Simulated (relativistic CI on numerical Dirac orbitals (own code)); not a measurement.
**What each ingredient does to the levels of Fl¹⁰³⁺**

Base calculation: Dirac-Coulomb-Breit CI, separate exchange-only KLI orbitals for each configuration, a model potential for QED, unscaled Slater integrals.

Configuration list (outside the closed core [Ne]): 3s, 3p, 3d, 4s, 4p, 4d, 4f, 5s, 5p, 5d, 5f, 5g, 6s, 6p, 6d, 7s, 7p. Levels of other configurations are missing.

Variants: (1) configuration mixing switched off. Shifts of the energy above 3s 2S_1/2, in eV, for the lowest level and the first level of each name with at least 55 % of one term (blank where a level changes its place among those of its configuration and J or its character, or is not in the variant):

```
     Level     Base  Δ(1)
 3s 2S_1/2      0.0   0.0
3p 2P°_1/2    303.3  +0.3
3p 2P°_3/2   3717.9  -0.2
 3d 2D_3/2   4036.0  -0.2
 3d 2D_5/2   4644.3  -0.3
 4s 2S_1/2  10047.0  -0.4
4p 2P°_1/2  10167.9  -0.5
4p 2P°_3/2  11555.3  -0.4
 4d 2D_3/2  11675.3  -0.4
 4d 2D_5/2  11938.4  -0.3
4f 2F°_5/2  11991.3  -0.3
4f 2F°_7/2  12107.1  -0.3
 5s 2S_1/2  14404.8  -0.4
5p 2P°_1/2  14463.9  -0.5
```

At this charge energies of transitions that change n are usually good to better than 1 %, and those within a shell (Δn = 0) to a few per cent.

Ionisation energy from the two ground configurations alone: base 21393.3 eV.

Run times: of two timed runs behind this, the shorter took 0.95 s of wall time and the longer 0.99 s, on one thread (processor not recorded).
